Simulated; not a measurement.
K3+, configuration [Ne] 3s2 3p4.

Calculated with a radial shooting solver on a logarithmic mesh with Libxc functionals: scalar-relativistic Kohn-Sham, OLYP, spin-polarised, spherical densities, finite nucleus; open shells are filled with parallel spins first; Fermi nuclear charge, rms radius 3.4349 fm.

Energy parts (eV):
part                      energy
total                 -16309.097
kinetic                16409.729
electron-nucleus      -38174.456
Hartree                 6340.190
exchange-correlation    -884.560

Orbitals (lengths in bohr, moments of r in powers of bohr; r(90%) holds 90 % of the orbital's charge):
| orbital | occ. | eigenvalue (eV) | <1/r> | r(90%) |
|---|---|---|---|---|
| 1s up | 1 | -3566.214 | 18.71 | 0.145 |
| 1s down | 1 | -3565.639 | 18.71 | 0.145 |
| 2s up | 1 | -397.0972 | 3.811 | 0.602 |
| 2s down | 1 | -396.6957 | 3.810 | 0.601 |
| 2p up | 3 | -324.0714 | 3.711 | 0.577 |
| 2p down | 3 | -323.3441 | 3.710 | 0.576 |
| 3s up | 1 | -73.9945 | 1.163 | 1.77 |
| 3s down | 1 | -70.6533 | 1.153 | 1.79 |
| 3p up | 3 | -56.2212 | 1.056 | 1.94 |
| 3p down | 1 | -53.0760 | 1.040 | 1.99 |

The highest occupied level is 3p down at -53.076 eV. The electron density at the nucleus is 5213 e/bohr^3 (large components only). Summed over all electrons, <r^2> = 12.32 bohr^2, which gives a Langevin (diamagnetic) susceptibility term of -9.76 x 10^-6 cm^3/mol. For comparison, the ionisation energy in NIST's Atomic Spectra Database is 60.92 eV (semi-empirical). In exact Kohn-Sham theory the highest level is minus the ionisation energy, but local and semilocal functionals leave it too shallow, through self-interaction and a potential that decays too fast; potentials with the right tail come closer. The density falls to 0.001 e/bohr^3 at r = 2.90 bohr. The spin density at the nucleus is 0.0745 e/bohr^3 (1s -0.6587, 2s 0.2024, 3s 0.5308). Spin moment in Bohr magnetons: 2.

The calculation behind this took 0.07 s of wall time on one thread (processor not recorded).
